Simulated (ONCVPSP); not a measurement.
# Pseudopotential generation for Bk (Z = 97): ONCV, PBE, scalar-relativistic.

Bk, optimised norm-conserving Vanderbilt (ONCV), made with ONCVPSP 4.0.1 (PBE, scalar-relativistic). Core [Xe] 4f14 5d10, reference 5f9 6s2 6p6 7s2. Waves: 6s+7s: rc 2.60 bohr, ncon 3, nbas 6, qcut 3.9 1/bohr, 2 projectors; 6p: rc 2.45 bohr, ncon 4, nbas 7, qcut 5.4 1/bohr, 1 projector; d scattering state at 0.43 Ha: rc 2.70 bohr, ncon 4, nbas 8, qcut 4.1 1/bohr, 2 projectors, debl 0.9 Ha; 5f: rc 1.00 bohr, ncon 3, nbas 8, qcut 10 1/bohr, local. Local part: the f channel. Core correction: Teter function, fcfact 4.5, rcfact 1.25.

In the d channel the program set the typed energies aside and used 0.050, 0.950 Ha.

All-electron outer shells of the reference configuration (PBE, scalar-relativistic, ld1.x):

```
shell  level (eV)  outermost node (bohr)  outermost maximum (bohr)
   6s      -54.46                   0.70                      1.21
   6p      -23.74                   0.80                      1.47
   7s       -3.94                   1.59                      3.32
   5f       -3.58                   0.39                      0.89
```

Problem. Estimate the cutoffs (Ha) at which the residual kinetic energy of the hardest occupied pseudo-wave falls to 1 and 0.1 mHa per electron.

Solution. 266 Ha and 448 Ha.

Problem. What does a ghost test show?

Solution. Ghosts flagged at negative energy: s at -417.3 eV, p at -125.9 eV; GHOST(+) flagged for d at 44.1 eV, s at 56.2 eV. A true bound ghost makes a file unfit for plane-wave use.

Problem. Which valence shell sets the plane-wave cutoff?

Solution. 5f: 266 Ha for 1 mHa per electron, against 6 Ha for 6p.

Its largest configuration-test error is -13 meV (5f9 6s2 6p6 7s0). 1 of 4 tests not solved or not reliable.

Timing: the ONCVPSP run behind this took 7.2 s of wall time on one thread (processor not recorded).
